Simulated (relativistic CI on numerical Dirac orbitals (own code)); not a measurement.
# Inner-shell lines of Rn⁵²⁺

These numbers are calculated, not measured: Dirac-Coulomb-Breit CI, KLI orbitals optimised for each configuration, a model potential for QED, unscaled Slater integrals (own radial code, finite nucleus).

CI space (outside the closed core 1s2 2p6 3s2 3p6 3d10): 2s²4s²4p⁴, 2s4s²4p⁵, 2s4s²4p⁴5p, 2s²4s4p⁵, 2s4s4p⁵5p, 2s4s4p⁶. Levels of other configurations are missing.

The table holds the strongest lines. The upper levels have an inner-shell vacancy. Auger decay, open to those above the ionisation limit, is not computed, and radiative decays to configurations outside the model are missing too. Absolute energies can be off by a few tenths of a per cent, so close lines can change order. LS names give the leading component, which can be well under half, for lower levels too. Brackets number the levels in order of energy.

```csv
E (eV),Upper,Lower,A (s⁻¹),gA (s⁻¹)
17588.8,2s4s²4p⁵ ³P°2 [10],2s²4s²4p⁴ ¹D2 [4],1.63e+14,8.15e+14
17590.7,2s4s²4p⁵ ¹P°1 [11],2s²4s²4p⁴ ¹D2 [4],2.96e+14,8.87e+14
17594.7,2s4s²4p⁵ ³P°2 [10],2s²4s²4p⁴ ³P1 [3],1.70e+14,8.52e+14
17794.9,2s4s²4p⁵ ¹P°1 [11],2s²4s²4p⁴ ¹S0 [2],1.42e+14,4.25e+14
17804.8,2s4s²4p⁵ ³P°2 [10],2s²4s²4p⁴ ³P2 [1],2.20e+14,1.10e+15
17806.5,2s4s²4p⁵ ³P°1 [13],2s²4s²4p⁴ ¹D2 [4],3.59e+14,1.08e+15
17806.7,2s4s²4p⁵ ¹P°1 [11],2s²4s²4p⁴ ³P2 [1],3.43e+14,1.03e+15
17812.4,2s4s²4p⁵ ³P°0 [12],2s²4s²4p⁴ ³P1 [3],4.26e+14,4.26e+14
17814.2,2s4s4p⁶ ³S1 [14],2s²4s4p⁵ ³P°2 [5],3.52e+14,1.06e+15
18950.1,2s4s4p⁵5p ³D3 [55],2s²4s4p⁵ ³P°2 [5],9.24e+13,6.47e+14
18951.0,2s4s²4p⁴5p ³D°3 [17],2s²4s²4p⁴ ³P2 [1],9.33e+13,6.53e+14
18955.4,2s4s4p⁵5p ³D2 [61],2s²4s4p⁵ ¹P°1 [6],8.86e+13,4.43e+14
18956.1,2s4s²4p⁴5p ³D°3 [36],2s²4s²4p⁴ ¹D2 [4],9.47e+13,6.63e+14
18957.3,2s4s²4p⁴5p ⁵D°2 [34],2s²4s²4p⁴ ³P1 [3],7.49e+13,3.74e+14
19049.0,2s4s4p⁵5p ³D3 [66],2s²4s4p⁵ ³P°2 [5],7.70e+13,5.39e+14
19049.7,2s4s²4p⁴5p ³P°2 [25],2s²4s²4p⁴ ³P2 [1],9.35e+13,4.68e+14
19050.2,2s4s²4p⁴5p ³D°3 [27],2s²4s²4p⁴ ³P2 [1],9.33e+13,6.53e+14
19054.6,2s4s²4p⁴5p ³D°2 [41],2s²4s²4p⁴ ³P1 [3],1.23e+14,6.14e+14
19055.0,2s4s²4p⁴5p ¹F°3 [48],2s²4s²4p⁴ ¹D2 [4],1.20e+14,8.38e+14
19058.3,2s4s²4p⁴5p ¹D°2 [51],2s²4s²4p⁴ ¹D2 [4],8.17e+13,4.08e+14
```

Time and hardware: the calculation behind this needed 0.54 s (wall time) on one thread (processor not recorded).
